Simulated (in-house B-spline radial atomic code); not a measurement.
Inner levels of fermium as electrons are removed. A shift is the extra binding of the orbital against the neutral atom ([Rn] 5f12 7s2). The density at the nucleus is averaged over the nuclear charge. Computed with a B-spline radial code for spherical atoms: Dirac-Hartree-Fock, average of the configuration, finite nuclei.

```
  ion  configuration  shift of 1s1/2 (eV)  shift of 3d5/2 (eV)  shift of 3p1/2 (eV)  radius of 1s1/2 (bohr)  radius of 3d5/2 (bohr)  radius of 3p1/2 (bohr)  Σ<r²> (bohr²)  change of density at nucleus (bohr⁻³)
Fm74+       [Ar] 3d8              5577.96              5042.64              5053.16                0.012002                  0.1211                 0.11747        0.30854                                -117951
Fm75+       [Ar] 3d7              5828.75              5236.35               5241.4                0.012002                 0.12043                 0.11704        0.28958                                -113292
Fm76+       [Ar] 3d6                    ?                    ?                    ?                       ?                       ?                       ?              ?                                      ?
Fm77+       [Ar] 3d5               6337.9              5628.51              5622.07                0.012002                 0.11912                  0.1162        0.25286                                -103766
Fm78+       [Ar] 3d4              6596.27              5826.97               5814.5                0.012002                 0.11847                 0.11578        0.23508                               -98900.7
Fm79+       [Ar] 3d3                    ?                    ?                    ?                       ?                       ?                       ?              ?                                      ?
Fm80+       [Ar] 3d2              7120.59              6228.62              6203.55                0.012002                 0.11721                 0.11495        0.20065                               -88961.6
Fm81+       [Ar] 3d1              7386.55              6431.82              6400.17                0.012003                 0.11658                 0.11453        0.18396                                 -83888
```

Problem. Fill in the row of Fm76+.

Solution. shift of 1s1/2 (eV): 6082.06; shift of 3d5/2 (eV): 5431.64; shift of 3p1/2 (eV): 5431.04; radius of 1s1/2 (bohr): 0.012002; radius of 3d5/2 (bohr): 0.11977; radius of 3p1/2 (bohr): 0.11662; Σ<r²> (bohr²): 0.27102; change of density at nucleus (bohr⁻³): -108564.

Problem. Fill in the row of Fm79+.

Solution. shift of 1s1/2 (eV): 6857.16; shift of 3d5/2 (eV): 6027; shift of 3p1/2 (eV): 6008.33; radius of 1s1/2 (bohr): 0.012002; radius of 3d5/2 (bohr): 0.11783; radius of 3p1/2 (bohr): 0.11536; Σ<r²> (bohr²): 0.21768; change of density at nucleus (bohr⁻³): -93965.8.

Time and hardware: 9 timed runs behind this took 0.43 to 2.6 s of wall time each (median 0.54 s), on one thread (processor not recorded).
